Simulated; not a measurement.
Reactions of C$_{2}$H$_{9}$BGe (`B[CH](C)[GeH3]`).

Gas-phase electronic energies from the program, PBE0-D4/def2-TZVP geometries. CCSD(T)/CBS adds triple-zeta CCSD(T) − MP2 to the extrapolated MP2 energy (def2 sets, frozen cores). This one scheme is used for every species. def2 core potentials past Kr. For Ga, Ge, I outer-core shells are correlated without core-valence functions, which leaves a few kJ/mol of doubt a bond. Scalar relativity is left out up to krypton. Each species was taken in one conformer, which may not be the lowest. Close contacts that the SMILES don't draw, and that count in the energies: Ga···O 2.21 Å in `OC[CH2][GaH2]`; O···Ga 2.13 Å in `B[CH]([GaH2])CO`.

**Question.** Order these by ΔE at CCSD(T)/CBS, lowest first. (An estimate is asked.)
A. `B[CH](C)[GeH3]` + H₂ → `B[CH2][GeH3]` + CH₄
B. `B[CH](C)[GeH3]` + `OC[CH2][GaH2]` → `B[CH]([GaH2])CO` + `C[CH2][GeH3]`
C. `B[CH](C)[GeH3]` + `O[SiH](F)[O][GeH3]` → `CO[SiH](F)[O][GeH3]` + `B[CH2][GeH3]`
D. `B[CH](C)[GeH3]` + H₂ → `C[CH2][GeH3]` + BH₃
E. `B[CH](C)[GeH3]` → `C[BH][GeH2][CH3]`
F. `B[CH](C)[GeH3]` + `NCCN` → `BNCCN` + `C[CH2][GeH3]`
G. `B[CH](C)[GeH3]` + `C=CCI` → `BC(=C)CI` + `C[CH2][GeH3]`
H. `B[CH](C)[GeH3]` + `CCC#CF` → `BCC#CF` + `C[CH](C)[GeH3]`

**Answer.** F (-1.45 eV), A (-0.79 eV), B (-0.42 eV), E (-0.24 eV), G (-0.01 eV), D (+0.10 eV), H (+0.23 eV), C (+0.50 eV).

Largest T1 diagnostic: 0.012, for `B[CH]([GaH2])CO`.

Wall times of runs on species here (2 to 14 atoms): PBE0-D4/def2-TZVP relaxation (18 runs), 0.15 to 78 s each on 2 to 4 threads, plus one NVIDIA H100 GPU for 3 of the runs; PBE0-D4/def2-TZVP vibrational analysis (12 runs), 0.15 s to 12 min each on 2 to 4 threads, plus one NVIDIA H100 GPU for one of the runs. They ran on various AMD EPYC, Arm Neoverse and Intel Xeon processors (where recorded). Some hosts and some GPUs were shared, and the program was a development build.
